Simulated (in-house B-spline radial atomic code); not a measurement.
The outermost shell (largest non-relativistic mean radius) with and without relativity; Dirac values are averaged over j. Computed with a radial B-spline atomic code at the basis-set limit: non-relativistic Hartree-Fock and Dirac-Hartree-Fock, averages of the configuration (point nuclei without relativity, finite nuclei with it).

For ions that NIST doesn't list, the configuration is carried over from the isoelectronic series.

```csv
ion,configuration,outermost shell,radius non-relativistic (bohr),radius Dirac (bohr),radius change (%),level non-relativistic (eV),level Dirac (eV),spin-orbit splitting (eV)
N+,[He] 2s2 2p2,2p,1.256,1.2559,-0.0057334,-29.167,-29.161,0.021861
Ne+,[He] 2s2 2p5,?,?,?,?,?,?,?
Ag+,[Kr] 4d10,4d,1.3546,1.3671,0.92266,-22.458,-22.038,0.66192
Tb+,[Xe] 4f9 6s1,6s,4.2204,3.9879,-5.5081,-10.083,-10.68,-
W+,[Xe] 4f14 5d4 6s1,6s,3.434,3.1101,-9.4314,-12.678,-14.31,-
Au+,[Xe] 4f14 5d10,5d,1.5251,1.553,1.8276,-21.788,-20.849,1.7613
Bi+,[Xe] 4f14 5d10 6s2 6p2,?,?,?,?,?,?,?
Bk+,[Rn] 5f9 7s1,?,?,?,?,?,?,?
Fm+,[Rn] 5f12 7s1,7s,4.3993,3.7005,-15.883,-9.698,-11.617,-
Mc+,[Rn] 5f14 6d10 7s2 7p2,7p,3.1891,2.9603,-7.1752,-13.797,-14.864,6.7978
```

Fill in the row of Ne+.

outermost shell: 2p; radius non-relativistic (bohr): 0.87588; radius Dirac (bohr): 0.87567; radius change (%): -0.024809; level non-relativistic (eV): -43.718; level Dirac (eV): -43.703; spin-orbit splitting (eV): 0.1277.

Fill in the row of Bi+.

outermost shell: 6p; radius non-relativistic (bohr): 2.9073; radius Dirac (bohr): 2.8111; radius change (%): -3.3081; level non-relativistic (eV): -14.879; level Dirac (eV): -15.128; spin-orbit splitting (eV): 2.3384.

Fill in the row of Bk+.

outermost shell: 7s; radius non-relativistic (bohr): 4.5041; radius Dirac (bohr): 3.847; radius change (%): -14.591; level non-relativistic (eV): -9.477; level Dirac (eV): -11.175.

Run times: 20 timed runs behind this needed 0.03 to 3.2 s of wall time each (median 0.55 s), on one thread (processor not recorded).
